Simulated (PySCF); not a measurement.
# Spin-rotation constants: SMILES C(C(=C)Br)(N)=O, C₃H₄BrNO

Geometry:
```json
{"atom": "C1", "x (Å)": "-1.809", "y (Å)": "-0.061", "z (Å)": "0.283"}
{"atom": "C2", "x (Å)": "-0.591", "y (Å)": "0.361", "z (Å)": "-0.019"}
{"atom": "Br3", "x (Å)": "-0.316", "y (Å)": "2.164", "z (Å)": "-0.586"}
{"atom": "C4", "x (Å)": "0.598", "y (Å)": "-0.549", "z (Å)": "0.069"}
{"atom": "N5", "x (Å)": "1.791", "y (Å)": "-0.021", "z (Å)": "-0.258"}
{"atom": "O6", "x (Å)": "0.451", "y (Å)": "-1.699", "z (Å)": "0.423"}
{"atom": "H7", "x (Å)": "-1.939", "y (Å)": "-1.082", "z (Å)": "0.600"}
{"atom": "H8", "x (Å)": "-2.679", "y (Å)": "0.569", "z (Å)": "0.228"}
{"atom": "H9", "x (Å)": "2.603", "y (Å)": "-0.613", "z (Å)": "-0.207"}
{"atom": "H10", "x (Å)": "1.901", "y (Å)": "0.934", "z (Å)": "-0.554"}
```

Theory: GIAO PBE/pcSseg-1 magnetisability, rotational g tensor and spin-rotation constants, non-relativistic, gas phase (PySCF 2.14.0). Geometry: GFN2-xTB.

The calculation is non-relativistic, which matters for the atoms heavier than Zn.

(1) Give the nuclear spin-rotation constants along the inertial axes (H = +C I·J) beside the isotropic shieldings.

(2) How do the rotational constants and the g tensor change when H7, H8, H9, H10 are replaced by deuterium?

Answers

(1) Rotational constants 4.5515, 1.5445, 1.1532 GHz. A star marks the isotopologue with that one atom substituted, in its own axes.
```csv
atom,isotope,Caa (kHz),Cbb (kHz),Ccc (kHz),mean (kHz),σ (ppm)
Br3,79Br,3.186,3.449,2.576,3.071,1995.1
N5,14N,0.530,0.085,0.073,0.229,147.7
H7,1H,0.303,-0.088,-0.128,0.029,24.5
H8,1H,0.060,-0.025,-0.136,-0.034,25.5
H9,1H,-0.028,-0.050,-0.159,-0.079,27.2
H10,1H,0.190,-0.108,-0.126,-0.015,25.0
C1,13C*,2.108,0.534,0.166,0.936,50.4
C2,13C*,2.269,0.448,0.255,0.991,40.5
C4,13C*,1.708,0.712,0.273,0.897,25.2
O6,17O*,-2.511,-0.761,-0.048,-1.107,-46.7
```
For the geometry as given, no vibrational averaging.

(2) Constants 3.8115, 1.5096, 1.0813 GHz; g -0.0306, -0.0232, -0.0053, against -0.0363, -0.0239, -0.0057 before.

Time and hardware: the PySCF run behind this (10 atoms in its input) took 24 s of wall time on one thread of Arm Neoverse V1, with a peak memory of 0.55 GiB. The host was shared with other jobs.
